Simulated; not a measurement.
Values are calculated unless marked as measured or tabulated.
Q: Ionisation of Ra, [Rn] 7s2, to Ra+, [Rn] 7s1, under several functionals. Scalar-relativistic Kohn-Sham, spin-unpolarised, spherical densities, finite nucleus; a radial shooting solver on a logarithmic mesh with Libxc functionals. Known Delta-SCF values: XLYP 5.379 eV; SOGGA 5.363 eV; LDA (Slater exchange, Perdew-Zunger correlation) 5.642 eV. What does BP86 give, and what is its highest occupied eigenvalue?

A: 5.612 eV by Delta-SCF; the 7s eigenvalue is -3.416 eV. NIST: 5.278 eV (measured).

Beside tabulated values, note that spin-unpolarised runs miss the spin-polarisation part of the exchange energy of open shells, and scalar-relativistic runs lack spin-orbit coupling.

Timing: 18 timed runs behind this took 0.15 to 0.17 s of wall time each (median 0.16 s), on one thread (processor not recorded).
